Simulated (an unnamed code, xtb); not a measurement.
Two structures of CH3B2Cl

Structure I is `B=CBCl`, a singlet and structure II is a singlet given by its coordinates. Both are isolated molecules in the gas phase, relaxed with PBE0-D3(BJ)/pcseg-1; the shapes shown needn't be the lowest conformers.

I (Å):

```xyz
7

C    -1.9145    0.3190    1.0693
B    -1.8881   -0.0459   -0.3985
B    -0.8931    1.1914    1.4211
Cl   -0.6359    0.6282   -1.4918
H    -2.6745   -0.7853   -0.9163
H    -0.0057    1.9323    1.6631
H    -2.6817   -0.0977    1.7211
```

II (Å):

```yaml
atoms:
  - { symbol: C, position_ang: [0.7126, -0.1774, 0.3297] }
  - { symbol: B, position_ang: [1.1556, -0.3346, -1.0384] }
  - { symbol: B, position_ang: [-0.6710, -0.2584, -0.0848] }
  - { symbol: Cl, position_ang: [-0.4979, 0.1551, -2.0154] }
  - { symbol: H, position_ang: [1.1963, -0.4038, 1.2742] }
  - { symbol: H, position_ang: [2.0144, -0.7169, -1.7697] }
  - { symbol: H, position_ang: [-1.7844, -0.5583, 0.2136] }
```

Close contacts (Å): C1–B2 1.45, C1–B3 1.45, B2–Cl4 1.98, B3–Cl4 1.98, C1–H5 1.09, B2–H6 1.19, B3–H7 1.19.

Quicker runs give these differences E(II) − E(I): GFN2-xTB −8.44 kJ/mol; HF/STO-3G +4.68 kJ/mol (at GFN2-xTB geometries); r2SCAN-D4/def2-SVP +6.69 kJ/mol (at GFN2-xTB geometries).

Question: Estimate E(II) − E(I) at the level CCSD(T)/def2-TZVP.

Answer: Too close to call at this level: CCSD(T)/def2-TZVP gives E(II) − E(I) = +1.58 kJ/mol.

How the difference moves with the method:

```tsv
level	geometry	E(II) − E(I) (kJ/mol)	departure from the last row (kJ/mol)	job, with rough time for the two
GFN2-xTB	GFN2-xTB	−8.44	−10.01	optimisation
HF/STO-3G	GFN2-xTB	+4.68	+3.11	single point, 1.3 s
r2SCAN-D4/def2-SVP	GFN2-xTB	+6.69	+5.11	single point, 7.5 s
PBE0-D3(BJ)/pcseg-1	PBE0-D3(BJ)/pcseg-1	+2.37	+0.79	optimisation, 2.2 min
HF/def2-TZVP	PBE0-D3(BJ)/pcseg-1	+34.68	+33.10	part of the CCSD(T) run
MP2/def2-TZVP	PBE0-D3(BJ)/pcseg-1	−4.95	−6.53	part of the CCSD(T) run
CCSD(T)/def2-TZVP	PBE0-D3(BJ)/pcseg-1	+1.58		single point, 76 s
```

The largest departure from CCSD(T)/def2-TZVP is that of HF/def2-TZVP, 33.10 kJ/mol.

With harmonic frequencies from PBE0-D3(BJ)/pcseg-1 (ideal gas, rigid rotor, one conformer each, 298.15 K, 1 atm): the zero-point term adds +1.52 kJ/mol; ΔH is +2.07 and ΔG +5.65 kJ/mol.

The correlated steps freeze 8 core orbitals. Programs: unnamed code, xtb 6.7.1; the last row on 1 thread of Intel(R) Xeon(R) Processor @ 2.50GHz (Skylake/Cascade Lake) on a shared host.
